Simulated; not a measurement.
Reaction (substitution at a C–C bond): `CC[SiH2][SnH3]` + `[OH][In]([F])[F]` → `C[O][In]([F])[F]` + `C[SiH2][SnH3]`

Isolated molecules relaxed with PBE0-D4/def2-TZVP; ΔE leaves out vibrations. CCSD(T)/CBS is the MP2 limit (def2-TZVPP, def2-QZVPP) plus CCSD(T) − MP2 in def2-TZVPP, frozen cores. DFT in def2-TZVPP. Elements past krypton have def2 core potentials. For In, Sn outer-core shells are correlated without core-valence functions, which leaves a few kJ/mol of doubt a bond. One conformer a species, not always the lowest.

| species | ωB97M-V energy (Eh) |
| --- | --- |
| `CC[SiH2][SnH3]` | -585.90648 |
| `[OH][In]([F])[F]` | -465.72412 |
| `C[O][In]([F])[F]` | -505.00517 |
| `C[SiH2][SnH3]` | -546.60501 |

(1) Work out ΔE.

Largest T1 diagnostic among the species: 0.018.

Answers

(1) ΔE = (-505.00517) + (-546.60501) − (-585.90648) − (-465.72412) = 0.02042 Eh = +53.6 kJ/mol. CCSD(T)/CBS gives +55.8 kJ/mol.

In def2-TZVPP, CCSD(T) changes the Hartree–Fock value by +12.9 kJ/mol (the triples alone add +0.8 kJ/mol) and MP2 changes it by +18.8 kJ/mol. The D4 term adds +4.8 kJ/mol with B3LYP and +2.8 kJ/mol with PBE0; it sums over pairs of atoms, weighted by their polarisabilities, and B3LYP, whose exchange is more repulsive, gets the larger term. From PBE to PBE0 (25 % exact exchange), in def2-TZVPP and without D4, ΔE moves by +3.2 kJ/mol.

B3LYP here is the variant with VWN-RPA as its local correlation; programs differ in this.

Wall-clock times of runs on species here (5 to 14 atoms): PBE0-D4/def2-TZVPP single point (4 runs), 1.2 to 4 s each on 2 to 4 threads, plus one NVIDIA H100 GPU for one of the runs; PBE0-D4/def2-TZVP vibrational analysis (3 runs), 32 s to 2.9 min each on 4 threads. They ran on various AMD EPYC and Arm Neoverse processors (where recorded). Some hosts and some GPUs were shared with other jobs. The program was a development build.
